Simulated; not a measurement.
Input:

Input:
```yaml
crystal:
  periodic: [false, false, false]
  atoms:
    - {symbol: Sr, position_ang: [-0.00000000, -0.00000000, -0.33687817]}
    - {symbol: O, position_ang: [0.00000000, 0.00000000, 1.60017132]}
basis:
  gaussian:
    orbitals: def2-TZVPD
hamiltonian:
  xc: {name: PBE}
total_charge: -1
magnetization: {spin_polarized: true, initial_magnetization: 1}
```

Task: Predict the final energy.

Result: -105.89709 Eh (PBE/def2-TZVPD). The basis has 73 functions.
